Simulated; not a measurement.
Molecular dynamics of F3H5Si2

The input (input.yaml):

```yaml
crystal:
  periodic: [false, false, false]
  atoms:
    - { symbol: Si, position_ang: [-0.3411, -1.1475, -0.1832] }
    - { symbol: F, position_ang: [1.6614, -1.1606, -0.2711] }
    - { symbol: F, position_ang: [-1.9528, -0.9929, -0.0427] }
    - { symbol: F, position_ang: [-0.1131, -1.8587, 1.2193] }
    - { symbol: H, position_ang: [-0.2735, -1.9025, -1.4002] }
    - { symbol: H, position_ang: [1.1128, -0.1056, -0.0653] }
    - { symbol: Si, position_ang: [0.0218, 1.4016, 0.1496] }
    - { symbol: H, position_ang: [0.2545, 1.7995, 1.5393] }
    - { symbol: H, position_ang: [0.9504, 2.1476, -0.7095] }
    - { symbol: H, position_ang: [-1.3202, 1.8192, -0.2363] }
magnetization:
  spin_polarized: true
basis:
  gaussian: { orbitals: "6-31G" }
hamiltonian:
  xc: b3lyp
  dispersion: d4
md:
  timestep: 0.5
  n_steps: 150
  ensemble: nve
  temperature: 1000.0
  initial_velocities: maxwell_boltzmann
  seed: 522348
```

Command:

```bash
$ dft run input.yaml --threads 1 --pin off --max-ram 2048MiB --backend cpu --events-out ev --progress --plain --runs-dir out
```

It starts from a rough guess of a transition structure, not a stationary point.

Output, in part (step lines, the closing report, with atoms numbered from 0):

```
md step     0: t =     0.00 fs  T =  1000.0 K  F+E_penalty+E_count = -23984.16293483 eV  E_kin = 1.034080 eV  conserved = -23983.12885484 eV  (26 SCF iters)
[... lines left out ...]
Total energy: -23985.18813178 eV, -881.4394060983 hartree
Atom 0 at    -0.814075    -0.844260    -0.096833 Å, force    -0.372195     0.275316     0.266691 eV/Å
Atom 1 at     3.023303    -1.636083    -0.065700 Å, force    -1.000859    -0.720211    -3.645968 eV/Å
Atom 2 at    -2.526463    -0.857762     0.260547 Å, force     1.319422    -0.464706    -0.142937 eV/Å
Atom 3 at     0.101123    -2.017721     0.766861 Å, force    -0.798651     0.547047    -0.052992 eV/Å
Atom 4 at    -0.562880    -1.138834    -1.559821 Å, force    -0.209743    -0.167271     0.354832 eV/Å
Atom 5 at     3.242739    -1.437980     0.771617 Å, force     0.846984     0.770923     3.598137 eV/Å
Atom 6 at    -0.243478     1.450024     0.062879 Å, force    -0.233794    -0.674606    -0.822691 eV/Å
Atom 7 at    -0.842198     2.723667     0.396489 Å, force    -0.668734     0.485220     1.252291 eV/Å
Atom 8 at     1.151848     1.664689    -0.176746 Å, force     1.559193    -0.005540     0.373018 eV/Å
Atom 9 at    -0.590286     1.560439    -1.353067 Å, force    -0.441623    -0.046172    -1.180382 eV/Å
Dipole moment:     0.339235     0.384538     0.235803 e Å
```

The steps, from the saved trajectory:

```
time (fs)  T (K)  potential energy less start (eV)  conserved less start (meV/atom)
      0.0   1000                             0.000                             0.00
      2.5    921                             0.083                             0.11
      5.0    861                             0.146                             0.20
      7.5   1215                            -0.223                            -0.02
     10.0   1398                            -0.412                            -0.03
     12.5   1312                            -0.320                             0.27
     15.0   1745                            -0.773                            -0.27
     17.5   1813                            -0.840                             0.15
     20.0   1714                            -0.738                             0.04
     22.5   1620                            -0.639                             0.27
     25.0   2120                            -1.161                            -0.32
     27.5   2191                            -1.233                            -0.07
     30.0   2044                            -1.078                             0.16
     32.5   2173                            -1.212                             0.13
     35.0   2545                            -1.600                            -0.17
     37.5   2624                            -1.682                            -0.22
     40.0   2430                            -1.477                             0.16
     42.5   2524                            -1.576                             0.01
     45.0   2551                            -1.604                             0.01
     47.5   2431                            -1.482                            -0.24
     50.0   1984                            -1.015                             0.21
     52.5   2023                            -1.057                             0.08
     55.0   2098                            -1.133                             0.26
     57.5   2399                            -1.451                            -0.45
     60.0   2091                            -1.125                             0.30
     62.5   2342                            -1.391                            -0.28
     65.0   2059                            -1.090                             0.53
     67.5   2013                            -1.049                            -0.08
     70.0   1755                            -0.777                             0.32
     72.5   2122                            -1.165                            -0.49
     75.0   1991                            -1.025                            -0.05
```

All steps were run. The conserved energy stayed within 0.58 meV per atom of its start (net change -0.054 meV per atom), so the integration is sound. The system heated up, since it started high on the potential surface and ran downhill. A run of 0.075 ps of so small a system gives no equilibrium averages. The orbitals stay closed-shell, which can raise the energy where a bond breaks towards radicals; this wasn't checked here. Limits of this set-up: no polarisation functions.

The step under study would form Si1–Si7, F2–H6 and break Si1–F2, H6–Si7. These pairs go: Si1–Si7 2.60 → 2.37 Å, F2–H6 1.21 → 0.89 Å, Si1–F2 2.00 → 3.92 Å, H6–Si7 1.87 → 4.58 Å. In the last frame they stand as after the step (other bonds may differ from the relaxed reactants and products). It ends as F2H4Si2 + FH. Pairs count as bonded within 1.25 times the sum of covalent radii (0.12 Å more for H–H).

Last frame:

```xyz
10
Properties=species:S:1:pos:R:3
Si -0.814 -0.844 -0.097
F 3.023 -1.636 -0.066
F -2.526 -0.858 0.261
F 0.101 -2.018 0.767
H -0.563 -1.139 -1.560
H 3.243 -1.438 0.772
Si -0.243 1.450 0.063
H -0.842 2.724 0.397
H 1.152 1.665 -0.177
H -0.590 1.560 -1.353
```

Time of the run: 12 min on 1 thread of Arm Neoverse V1, on a shared host, peak memory 0.2 GiB.
